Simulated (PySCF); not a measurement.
GaH₆O₂P, neutral, multiplicity 1. Atoms are numbered in the order given.

```xyz
10

Ga     0.4260     0.6001     0.2092
H      1.9750     0.7199    -0.0084
O     -0.4217     0.6436     1.8200
H      0.2098     0.6415     2.5614
O     -0.7246     1.0476    -1.1411
H     -1.6029     1.2397    -0.7623
P     -0.2001    -1.8442    -0.6989
H     -0.0835    -1.8804    -2.1230
H     -1.6237    -1.9560    -0.6370
H      0.0899    -3.2349    -0.4641
```

Geometry: PBE-D3(BJ)/def2-SVP. The structure was generated by enumeration; whether it is a known compound was not checked. The values are those of a single conformer.

Computed with HF/pcSseg-1 (PySCF).

GIAO shieldings, no solvent; atoms listed in one row are averaged. δ = σ(ref) − σ: ¹H against TMS (σ = 31.99 ppm); ¹⁷O against H2O (σ = 333.0 ppm); ³¹P against PH3 (σ = 598.4 ppm), references at their B3LYP-D3(BJ)/def2-TZVP geometries, non-relativistic.

| nucleus | atoms | count | δ (ppm) |
|---|---|---|---|
| ¹H | H2 | 1 | 4.63 |
| ¹H | H8, H9, H10 | 3 | 3.70 |
| ¹H | H4 | 1 | 1.23 |
| ¹H | H6 | 1 | 1.05 |
| ¹⁷O | O5 | 1 | 17.1 |
| ¹⁷O | O3 | 1 | 8.5 |
| ³¹P | P7 | 1 | 49.8 |
